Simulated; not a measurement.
Consider the formal exchange of groups at a C–C bond: `CCCCCCCCCC#N` + acetonitrile → `CCCCCCCC#N` + `CCCC#N`.

Isolated molecules relaxed with PBE0-D4/def2-TZVP; ΔE leaves out vibrations. CCSD(T)/CBS is the MP2 limit (def2-TZVPP, def2-QZVPP) plus CCSD(T) − MP2 in def2-TZVPP, frozen cores. This one scheme is used for every species. DFT in def2-TZVPP. One conformer a species, not always the lowest.

```json
{"level": "r2SCAN-D4", "ΔE (kJ/mol)": "-19.3"}
{"level": "ωB97M-V", "ΔE (kJ/mol)": "-15.5"}
{"level": "B2PLYP", "ΔE (kJ/mol)": "-27.7"}
{"level": "PBE", "ΔE (kJ/mol)": "-29.3"}
{"level": "PBE0", "ΔE (kJ/mol)": "-29.5"}
{"level": "HF/def2-TZVPP", "ΔE (kJ/mol)": "-43.4"}
{"level": "MP2/def2-TZVPP", "ΔE (kJ/mol)": "-14.9"}
{"level": "SCS-MP2/def2-QZVPP", "ΔE (kJ/mol)": "-21.0"}
```

(1) What does CCSD(T)/CBS give? (Estimate.)

Largest T1 diagnostic among the species: 0.012.

## Answers

(1) The program gave: -18.1 kJ/mol. The listed levels differ from it by -1.2, 2.6, -9.6, -11.2, -11.4, -25.3, 3.2, -2.9 kJ/mol.

In def2-TZVPP, CCSD(T) changes the Hartree–Fock value by +26.8 kJ/mol (the triples alone add +3.4 kJ/mol) and MP2 changes it by +28.4 kJ/mol. The D4 term adds +18.0 kJ/mol with B3LYP and +11.3 kJ/mol with PBE0; it sums over pairs of atoms, weighted by their polarisabilities, and B3LYP, whose exchange is more repulsive, gets the larger term.

B3LYP here is the variant with VWN-RPA as its local correlation; programs differ in this.

CCSD(T)/CBS has its own doubt, a few kJ/mol and more with outer-core shells, so smaller differences from it don't rank the levels.

Wall-clock times of runs on species here (6 to 30 atoms): PBE0-D4/def2-TZVPP single point (4 runs), 0.55 to 19 s each on 4 to 5 threads, plus one NVIDIA H100 GPU for 2 of the runs; CCSD(T)/def2-TZVPP single point (4 runs), 3.1 s to 11 min each on 4 to 5 threads, plus one NVIDIA H100 GPU for 2 of the runs. They ran on various AMD EPYC, Arm Neoverse and Intel Xeon processors. The hosts and some GPUs were shared with other jobs. The program was a development build.
